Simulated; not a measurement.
The first iterations of a band of CH3BFI (7 atoms, charge 0, multiplicity 1).

These are results of RKS B3LYP-D4/def2-SVP, not measurements.

| Item | Value |
| --- | --- |
| movable images | 7 |
| climbing image | yes |
| spring | 5.0 eV/Å² |
| optimiser | quadratic models (default) |
| start path | IDPP |
| force threshold | 0.05 eV/Å |
| iteration limit | 47 |
| end points | relaxed |

Initial state:

```xyz
7
Properties=species:S:1:pos:R:3
C 0.056 0.759 -0.018
B 0.084 -0.794 0.111
F 0.922 -1.389 0.940
I -1.222 -2.098 -1.019
H -0.649 1.140 -0.767
H -0.200 1.193 0.966
H 1.071 1.122 -0.258
```

Final state:

```xyz
7
Properties=species:S:1:pos:R:3
C 0.067 0.749 -0.122
B 0.091 -0.802 0.035
F 1.066 -1.519 -0.494
I -1.436 -1.906 1.099
H 0.013 0.997 -1.198
H -0.762 1.246 0.396
H 1.023 1.167 0.239
```

| iteration | highest image above the first end (eV) | largest band force component (eV/Å) |
| --- | --- | --- |
| 1 | 0.073 | 0.893 |
| 2 | 0.012 | 0.417 |

Question: Does the band converge within its limit, and where does its top end?

Answer: The forces met the threshold. It ended after 5 iterations with the highest image 0.000 eV above the first end. The highest image is an end point: on this band no image between the ends rises above it.

The run took 2.6 min on 1 thread of Arm Neoverse V1, with other jobs on the host, peak memory 0.18 GiB.
